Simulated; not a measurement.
The numbers below are computed, except where a source is named.
Species: the protactinium ion Pa19+. Configuration: [Xe] 4f14 5d4.

Code: a radial shooting solver on a logarithmic mesh with Libxc functionals. Model: Dirac Kohn-Sham, BLYP, spin-unpolarised, spherical densities, finite nucleus; open shells fill j = l - 1/2 first; Fermi nuclear charge, rms radius 5.6995 fm.

Energy parts (hartree):
total: -27165.7785
kinetic: 33060.0526
electron-nucleus: -68854.7512
Hartree: 9084.0326
exchange-correlation: -455.1124

Orbitals (lengths in bohr, moments of r in powers of bohr; r(max) is where P^2 peaks):
\begin{tabular}{lrrr}
orbital & occ. & eigenvalue (hartree) & r(max) \\ \hline
1s1/2 & 2 & -4154.173 & 0.008290 \\
2s1/2 & 2 & -784.6744 & 0.04938 \\
2p1/2 & 2 & -757.6677 & 0.03532 \\
2p3/2 & 4 & -624.4012 & 0.04412 \\
3s1/2 & 2 & -208.1088 & 0.1392 \\
3p1/2 & 2 & -195.6767 & 0.1289 \\
3p3/2 & 4 & -165.0340 & 0.1464 \\
3d3/2 & 4 & -145.0026 & 0.1127 \\
3d5/2 & 6 & -138.7425 & 0.1173 \\
4s1/2 & 2 & -63.16460 & 0.3099 \\
4p1/2 & 2 & -57.54606 & 0.3057 \\
4p3/2 & 4 & -49.55336 & 0.3397 \\
4d3/2 & 4 & -40.50475 & 0.3274 \\
4d5/2 & 6 & -39.02232 & 0.3372 \\
4f5/2 & 6 & -27.14003 & 0.2870 \\
4f7/2 & 8 & -26.75335 & 0.2913 \\
5s1/2 & 2 & -24.22247 & 0.6375 \\
5p1/2 & 2 & -21.97272 & 0.6537 \\
5p3/2 & 4 & -19.87939 & 0.7178 \\
5d3/2 & 4 & -16.41662 & 0.7611 \\
5d5/2 & 0 & -16.05849 & 0.7797 \\
6s1/2 & 0 & -12.59664 & 1.194 \\
6p1/2 & 0 & -11.64819 & 1.247 \\
6p3/2 & 0 & -10.89228 & 1.346 \\
\end{tabular}

The highest occupied level is 5d3/2 at -446.72 eV. For comparison, the ionisation energy in NIST's Atomic Spectra Database is 460 eV (theoretical). In exact Kohn-Sham theory the highest level is minus the ionisation energy, but local and semilocal functionals leave it too shallow, through self-interaction and a potential that decays too fast; potentials with the right tail come closer. Summed over all electrons, <r^2> = 12.52 bohr^2, which gives a Langevin (diamagnetic) susceptibility term of -9.91 x 10^-6 cm^3/mol. The electron density at the nucleus is 5.724e+06 e/bohr^3. The density falls to 0.001 e/bohr^3 at r = 1.81 bohr.

Beside tabulated values, note that spin-unpolarised runs miss the spin-polarisation part of the exchange energy of open shells.

The calculation behind this took 0.17 s (wall time) on one thread (processor not recorded).
